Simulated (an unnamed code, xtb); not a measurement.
One start relaxed at several levels (xtb for GFN2-xTB, else the unnamed code in def2-TZVP; the unnamed code runs restricted): GeH3(iBu) (intended: SMILES CC(C)[CH2][GeH3]), all coordinates scaled by 0.88.

```xyz
17

Ge    -0.8520     1.3386    -0.9071
C      0.3530     0.9415     0.2812
C      0.4955    -0.3586     0.5921
C      1.1023    -1.0239    -0.4032
C     -0.6923    -0.9157     0.8726
H     -0.7169     2.6038    -1.2530
H     -0.7789     0.6368    -2.0182
H     -2.0807     1.2056    -0.4511
H      0.1321     1.4370     1.0769
H      1.1971     1.2882    -0.0249
H      1.0537    -0.4210     1.3775
H      0.6012    -0.9343    -1.2139
H      1.1733    -1.9553    -0.1951
H      1.9818    -0.6819    -0.5509
H     -1.2235    -0.9714     0.0738
H     -1.1675    -0.3891     1.5186
H     -0.5779    -1.8001     1.2246
```
Charge 0, spin multiplicity 1.

Bonds are judged by distance (1.2 times the sum of covalent radii, 1.32 for bridging hydrogen, 1.5 where pieces are held stiffly; atoms across a flat four-ring of two O, N, S or halogen bridges, and doubly bridged s-block atoms, are not joined).

| level | first stationary point | lowering from it (kcal/mol) | final structure | point group | C–C bonds (Å) | C–Ge bonds (Å) | C–H bonds (Å) | lowest mode (cm⁻¹) | rough cost (core-s, shared machine) |
|---|---|---|---|---|---|---|---|---|---|
| GFN2-xTB | minimum | 0.0 | same bonds | C1 | 1.524 to 1.528 | 1.976 | 1.088 to 1.099 | 42 | - |
| PBE | minimum | 0.0 | same bonds | Cs | 1.532 to 1.540 | 1.986 | 1.100 to 1.106 | 28 | 1000 |
| PBE0 | minimum | 0.0 | same bonds | Cs | ___ | ___ | ___ | 24 | 2000 |

**Question.** Estimate the withheld PBE0 entries.

**Answer.** 
- PBE0, C–C bonds (Å): 1.522 to 1.530
- PBE0, C–Ge bonds (Å): 1.969
- PBE0, C–H bonds (Å): 1.093 to 1.099

PBE: Another start of this set ends 6.27 kcal/mol lower at this level ([CH3][GeH2][CH](C)C; Cs).
PBE0: Another start of this set ends 5.94 kcal/mol lower at this level ([CH3][GeH2][CH](C)C; Cs).
